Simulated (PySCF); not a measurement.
Isomers of C4H10FNSi3, mass 175.011 u with the commonest isotopes. Theory: PBE0/pcSseg-1 in PySCF (dipole) on a GFN2-xTB geometry, gas phase. One conformer each, none proved a minimum here; rigid rotors.

**Question.** Order these by rotational constant A, largest first.
A. `[N:1]#[C:2]/[C:3]([SiH3:4])=[C:5](/[CH2:6][SiH3:7])[SiH2:8][F:9]` with C3–C5–C6–Si7 96°, C3–C5–Si8–F9 179°
B. `[CH3:1][SiH2:2][SiH2:3]/[C:4](=[CH:5]\[F:6])[SiH2:7][C:8]#[N:9]` with C1–Si2–Si3–C4 138°, Si2–Si3–C4–C5 -70°, Si3–C4–Si7–C8 56°
C. `[N:1]#[C:2][C@@H:3]1[CH2:4][SiH2:5][SiH2:6][C@@H:7]([F:8])[SiH2:9]1` with C2–C3–C4–Si5 169°, C3–C4–Si5–Si6 58°, C4–Si5–Si6–C7 -45°, Si5–Si6–C7–F8 -71°

**Answer.** B (1489 MHz), C (1411 MHz), A (1054 MHz).

**Question.** Order these by radius of gyration √(Σ m r²/M), largest first.
A. `[N:1]#[C:2]/[C:3]([SiH3:4])=[C:5](/[CH2:6][SiH3:7])[SiH2:8][F:9]` with C3–C5–C6–Si7 96°, C3–C5–Si8–F9 179°
B. `[CH3:1][SiH2:2][SiH2:3]/[C:4](=[CH:5]\[F:6])[SiH2:7][C:8]#[N:9]` with C1–Si2–Si3–C4 138°, Si2–Si3–C4–C5 -70°, Si3–C4–Si7–C8 56°
C. `[N:1]#[C:2][C@@H:3]1[CH2:4][SiH2:5][SiH2:6][C@@H:7]([F:8])[SiH2:9]1` with C2–C3–C4–Si5 169°, C3–C4–Si5–Si6 58°, C4–Si5–Si6–C7 -45°, Si5–Si6–C7–F8 -71°

**Answer.** B (2.708 Å), A (2.468 Å), C (2.342 Å).

**Question.** Order these by dipole moment, smallest first.
A. `[N:1]#[C:2]/[C:3]([SiH3:4])=[C:5](/[CH2:6][SiH3:7])[SiH2:8][F:9]` with C3–C5–C6–Si7 96°, C3–C5–Si8–F9 179°
B. `[N:1]#[C:2][C@@H:3]1[CH2:4][SiH2:5][SiH2:6][C@@H:7]([F:8])[SiH2:9]1` with C2–C3–C4–Si5 169°, C3–C4–Si5–Si6 58°, C4–Si5–Si6–C7 -45°, Si5–Si6–C7–F8 -71°
C. `[CH3:1][SiH2:2][SiH2:3]/[C:4](=[CH:5]\[F:6])[SiH2:7][C:8]#[N:9]` with C1–Si2–Si3–C4 138°, Si2–Si3–C4–C5 -70°, Si3–C4–Si7–C8 56°

**Answer.** A (3.66 D), C (3.83 D), B (4.07 D).

```
                                 SMILES  point group  Ia (u·Å²)  Ib (u·Å²)  Ic (u·Å²)      κ  μa (D)  μb (D)  μc (D)
         C[SiH2][SiH2]/C(=C\F)[SiH2]C#N           C1     339.51    1034.46    1192.78  -0.88    2.29    2.18    2.17
       N#C/C([SiH3])=C(/C[SiH3])[SiH2]F           C1     479.38     642.95    1010.07   0.03    0.91    3.36    1.12
N#C[C@@H]1C[SiH2][SiH2][C@@H](F)[SiH2]1           C1     358.16     669.03     892.33  -0.55    3.88    0.49    1.14
```

Cost: 3 timed runs behind this (PBE0/pcSseg-1 NMR shielding; inputs of 19 atoms) took 50 to 89 s of wall time each, on one thread of Arm Neoverse N1 or Arm Neoverse V1. The hosts were shared, so the times are rough.
